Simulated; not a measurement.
A set of 12 reactions (group exchange), with CCSD(T)/CBS values in kJ/mol:

| reaction | ΔE |
| --- | --- |
| `[F][Ga]([F])[SiH3]` + `C#[C][GeH3]` → `[SiH3]C#[C][GeH3]` + `[F][GaH][F]` | -5.9 |
| `C[B]([GaH2])[TeH]` + `[AlH2][NH][SiH3]` → `[SiH3][NH][AlH][TeH]` + `C[BH][GaH2]` | -32.5 |
| `[OH][AlH][CH2]N[SiH3]` + `C[SiH](O)F` → `C[Si](O)(F)[AlH][OH]` + `CN[SiH3]` | 6.5 |
| `[MgH2]` + `CN([SiH3])[SiH3]` → `[MgH][N]([SiH3])[SiH3]` + CH₄ | -197.4 |
| `C[O][Al]([OH])[SiH3]` + `C/N=C(/O)F` → `O/C(F)=N/[SiH3]` + `C[O][Al]([CH3])[OH]` | -114.9 |
| `CO[SiH](N)Cl` + `C=C[SiH](N)OC` → `CO[Si@@H](N)[Si@@H](N)OC` + `C=CCl` | 203.2 |
| `C[O][GeH]([Cl])[O][SiH3]` + `COCO` → `C[O][GeH]([Cl])[O]C` + `OCO[SiH3]` | 38.9 |
| `C[SiH2][SiH2]F` + `O[SiH2]OC=S` → `O[SiH2][SiH2][SiH2]F` + `COC=S` | 183.8 |
| `BN(C)[SiH2]F` + `NC=[Se]` → `BC(N)=[Se]` + `CN[SiH2]F` | 79.0 |
| `CCCCC(C)CC` + `[CH3][SnH]([CH3])[CH3]` → `[CH3][Sn]([CH3])([CH3])[CH3]` + `CCCCC(C)C` | -34.8 |
| `CC([SiH3])[TeH]` + `[CH3][GaH2]` → `[CH3][GaH][SiH3]` + `CC[TeH]` | -19.7 |
| `CC(=O)O[SiH3]` + `[NH2][SnH2][OH]` → `[CH3][SnH]([NH2])[OH]` + `O=CO[SiH3]` | -13.7 |

Program: an electronic-structure code. Geometries: PBE0-D4/def2-TZVP. ΔE: electronic, gas phase. CCSD(T)/CBS adds triple-zeta CCSD(T) − MP2 to the extrapolated MP2 energy (def2 sets, frozen cores). This one scheme is used for every species. Double bonds are as drawn, so ΔE can hold a change between cis and trans. DFT in def2-TZVPP. B3LYP here is the variant with VWN-RPA as its local correlation; programs differ in this. Elements past krypton have def2 core potentials. For Ga, Ge, Mg, Se, Sn, Te outer-core shells are correlated without core-valence functions, which leaves a few kJ/mol of doubt a bond. Scalar relativity is left out up to krypton. One conformer a species, not always the lowest. Close contacts that the SMILES don't draw, and that count in the energies: Se···B 2.27 Å in `BC(N)=[Se]`.

Task: Give the mean, mean absolute and largest difference (level minus CCSD(T)/CBS, kJ/mol) for: PBE-D4, ωB97X-V, ωB97M-V, B2PLYP, PBE, r2SCAN, PBE0, B3LYP, HF/def2-TZVPP, CCSD/def2-TZVPP, CCSD(T)/def2-TZVPP, MP2/def2-QZVPP, HF/CBS(def2), CCSD/CBS(def2). (Estimate.)

Result: Computed: 
```csv
level,mean,mean absolute,largest
PBE-D4,-3.7,13.6,-32.1
ωB97X-V,0.9,5.9,18.8
ωB97M-V,1.8,4.9,14.8
B2PLYP,-1.0,3.0,6.3
PBE,-4.9,13.8,-29.9
r2SCAN,-2.1,4.7,-12.2
PBE0,-2.6,10.4,-17.1
B3LYP,-2.5,6.3,-13.7
HF/def2-TZVPP,2.2,12.1,-21.6
CCSD/def2-TZVPP,0.9,2.9,8.2
CCSD(T)/def2-TZVPP,0.7,2.5,7.2
MP2/def2-QZVPP,0.1,6.3,-13.3
HF/CBS(def2),2.4,12.2,22.1
CCSD/CBS(def2),0.2,1.9,-5.0
```

The largest T1 diagnostic in the set is 0.018, for `BC(N)=[Se]` (customary mark 0.02).

CCSD(T)/CBS is a level of theory with its own doubt, and the functionals carry their triple-zeta basis error, so these figures describe this set and don't rank the functionals.

Wall times of runs on species here (3 to 26 atoms): PBE-D4/def2-TZVPP single point (48 runs), 0.3 to 19 s each on 2 to 6 threads, plus one NVIDIA H100 GPU for 8 of the runs; B97M-V/def2-TZVPP single point (37 runs), 1 to 19 s each on 2 to 6 threads, plus one NVIDIA H100 GPU for 4 of the runs; wB97M-V/def2-TZVPP single point (48 runs), 0.9 to 26 s each on 2 to 6 threads, plus one NVIDIA H100 GPU for 8 of the runs; MP2/def2-QZVPP single point (42 runs), 4.6 to 38 s each on 2 to 6 threads, plus one NVIDIA H100 GPU for 8 of the runs; PBE0-D4/def2-TZVP relaxation (48 runs), 0.85 s to 2.7 min each on 2 to 6 threads, plus one NVIDIA H100 GPU for 8 of the runs; PBE0-D4/def2-TZVP vibrational analysis (33 runs), 1.7 s to 3.5 min each on 2 to 4 threads. They ran on various AMD EPYC, Arm Neoverse and Intel Xeon processors (where recorded). Some hosts and some GPUs were shared, and the program was a development build.
